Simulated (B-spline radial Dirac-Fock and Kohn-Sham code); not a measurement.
**Ra⁸²⁺: scattering cross sections and density moments**

System: radium as Ra⁸²⁺, [He] 2s2 2p2.

Input file task.json (cfg lists n, l and occupation; rrms is the nuclear radius in fm):

```json
{"items": [{
  "Z": 88,
  "q": 82,
  "cfg": [[1, 0, 2], [2, 0, 2], [2, 1, 2]],
  "A": 226,
  "rrms": 5.7211,
  "do": ["scatter"],
  "s": [0.0, 0.05, 0.1, 0.15, 0.2, 0.25, 0.3, 0.35, 0.4, 0.45, 0.5, 0.6, 0.7, 0.8, 0.9, 1.0, 1.1, 1.2, 1.4, 1.6, 1.8, 2.0, 2.5, 3.0, 3.5, 4.0, 5.0, 6.0],
  "pz": [0, 0.1, 0.2, 0.3, 0.4, 0.5, 0.6, 0.8, 1.0, 1.2, 1.4, 1.6, 1.8, 2.0, 2.5, 3.0, 4.0, 5.0, 7.0, 10.0, 15.0, 20.0, 30.0, 40.0, 60.0, 100.0],
  "hv_scatter": [1000, 8047.8, 10000, 17479.3, 20000, 30000, 200000, 500000]
}]}
```

Run with: `python xray_run.py task.json out`

Level of theory: Dirac-Fock densities; a B-spline atomic structure program.

```
Sum of ⟨r⟩                          : 0.2533 bohr
Sum of ⟨r²⟩                         : 0.01587 bohr²
Sum of ⟨1/r⟩                        : 335.48 per bohr
Langevin diamagnetic susceptibility : -0.0126 × 10⁻⁶ cm³/mol
Lamb shielding (α²/3)Σ⟨1/r⟩         : 5955 ppm
```

Coherent scattering is the Thomson cross section weighted by f₀², without anomalous dispersion; incoherent scattering is Klein-Nishina weighted by S. The Lamb formula is the non-relativistic shielding expression. Electron correlation is left out. A dash stands where the photon energy is too low for the impulse approximation behind that column.

```tsv
hν (keV)	coherent (b)	incoherent (b)	incoherent per electron (b)
1	23.95	–	–
8.0478	23.75	–	–
10	23.65	–	–
17.4793	23.05	–	–
20	22.79	–	–
30	21.47	–	–
200	4.462	1.518	0.253
500	1.154	1.449	0.242
```

Incoherent scattering overtakes coherent scattering between 200 and 500 keV.

Values without a named source are computed, but for edge energies of neutral atoms, which are taken from tables.
